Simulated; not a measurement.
A set of 12 reactions (ligand exchange), with CCSD(T)/CBS values in kJ/mol:

```json
{"reaction": "`N=[CH][GeH2][SH]` + CH₃OH → `C[O][GeH2][SH]` + `C=N`", "ΔE": "-52.4"}
{"reaction": "`B[Si](O)([SiH3])Cl` + `N[SiH2]CO` → `BN[SiH2]CO` + `O[SiH]([SiH3])Cl`", "ΔE": "-167.1"}
{"reaction": "`BOCF` + `[OH][GaH2]` → `B[O][GaH2]` + `OCF`", "ΔE": "2.4"}
{"reaction": "`C[SiH](O)[Si](O)(O)O` + H–F → `C[SiH](O)F` + `O[SiH](O)O`", "ΔE": "-176.6"}
{"reaction": "`C=CBCl` + HBr → `ClBBr` + `C=C`", "ΔE": "-50.6"}
{"reaction": "`CO[SiH2]O[SiH3]` + `S[SiH2]Cl` → `CO[SiH2]S[SiH2]Cl` + `O[SiH3]`", "ΔE": "57.0"}
{"reaction": "`[SiH3][O][In]([Cl])[Cl]` + `CSS` → `CSS[SiH3]` + `[OH][In]([Cl])[Cl]`", "ΔE": "40.9"}
{"reaction": "`N[SiH2]N[CH2][AlH2]` + `N=C(N)O` → `N/C(O)=[N]\\[AlH2]` + `CN[SiH2]N`", "ΔE": "-130.1"}
{"reaction": "`C=C(S)S[SiH2]F` + CH₃NH₂ → `CN[SiH2]F` + `C=C(S)S`", "ΔE": "-9.7"}
{"reaction": "`COB(N)O[SiH3]` + `BN[SiH2]F` → `BN([SiH3])[SiH2]F` + `COB(N)O`", "ΔE": "49.0"}
{"reaction": "`CB[CH](F)[AlH2]` + `[CH2]1[NH][AlH]1` → `[AlH2][N]1[CH2][AlH]1` + `CBCF`", "ΔE": "-102.1"}
{"reaction": "`N[SiH](F)S` + NH₃ → `N[SiH](N)S` + H–F", "ΔE": "86.3"}
```

Computed with an electronic-structure code on PBE0-D4/def2-TZVP structures; ΔE is electronic, products minus reactants. CCSD(T)/CBS is the MP2 limit (def2-TZVPP, def2-QZVPP) plus CCSD(T) − MP2 in def2-TZVPP, frozen cores. This one scheme is used for every species. Functionals use def2-TZVPP. B3LYP here is the variant with VWN-RPA as its local correlation; programs differ in this. Elements past krypton have def2 core potentials. For Br, Ga, Ge, In outer-core shells are correlated without core-valence functions, which leaves a few kJ/mol of doubt a bond. Scalar relativity is left out up to krypton. Each species was taken in one conformer, which may not be the lowest. Close contacts that the SMILES don't draw, and that count in the energies: Cl···B 2.33 Å in `B[Si](O)([SiH3])Cl`.

(1) Give the mean, mean absolute and largest difference (level minus CCSD(T)/CBS, kJ/mol) for: PBE-D4, PBE0-D4, B3LYP-D4, B2PLYP, r2SCAN, B3LYP, HF/def2-TZVPP, MP2/def2-TZVPP, SCS-MP2/def2-TZVPP, CCSD/def2-TZVPP, HF/def2-QZVPP, SCS-MP2/def2-QZVPP, MP2/CBS(def2), CCSD/CBS(def2). (Estimate.)

The largest T1 diagnostic in the set is 0.016, for `B[O][GaH2]` (customary mark 0.02).

CCSD(T)/CBS is a level of theory with its own doubt, and the functionals carry their triple-zeta basis error, so these figures describe this set and don't rank the functionals.

Answers

(1) The program gave:
```
             level  mean  mean absolute  largest
            PBE-D4   4.4           11.6     26.9
           PBE0-D4   2.5            7.7     17.8
          B3LYP-D4  -0.3            3.7     -7.9
            B2PLYP  -1.8            6.5    -12.5
            r2SCAN   0.9            4.6     12.4
             B3LYP  -0.6            7.5     12.8
     HF/def2-TZVPP  -7.6           23.3    -59.1
    MP2/def2-TZVPP  -2.9            2.9     -6.4
SCS-MP2/def2-TZVPP  -3.3            6.3    -15.4
   CCSD/def2-TZVPP  -1.4            5.4    -12.2
     HF/def2-QZVPP  -7.4           24.3    -59.2
SCS-MP2/def2-QZVPP  -3.0            5.6    -14.1
     MP2/CBS(def2)  -2.4            2.9     -5.6
    CCSD/CBS(def2)  -0.9            3.4     -8.9
```

Wall times of runs on species here (2 to 15 atoms): PBE-D4/def2-TZVPP single point (47 runs), 0.2 to 10 s each on 2 to 4 threads, plus one NVIDIA H100 GPU for 3 of the runs; PBE0-D4/def2-TZVPP single point (47 runs), 0.15 to 11 s each on 2 to 4 threads, plus one NVIDIA H100 GPU for 3 of the runs; CCSD(T)/def2-QZVPP single point (7 runs), 0.75 to 87 s each on 2 threads, plus one NVIDIA H100 GPU for 2 of the runs; MP2/def2-QZVPP single point (40 runs), 3.1 to 45 s each on 2 to 4 threads, plus one NVIDIA H100 GPU for 4 of the runs; CCSD(T)/def2-TZVPP single point (47 runs), 0.25 s to 7.9 min each on 2 to 4 threads, plus one NVIDIA H100 GPU for 5 of the runs; PBE0-D4/def2-TZVP vibrational analysis (35 runs), 1.2 s to 3.3 min each on 2 to 4 threads. They ran on various AMD EPYC, Arm Neoverse and Intel Xeon processors (where recorded). Some hosts and some GPUs were shared, so the times are rough. The program was a development build.
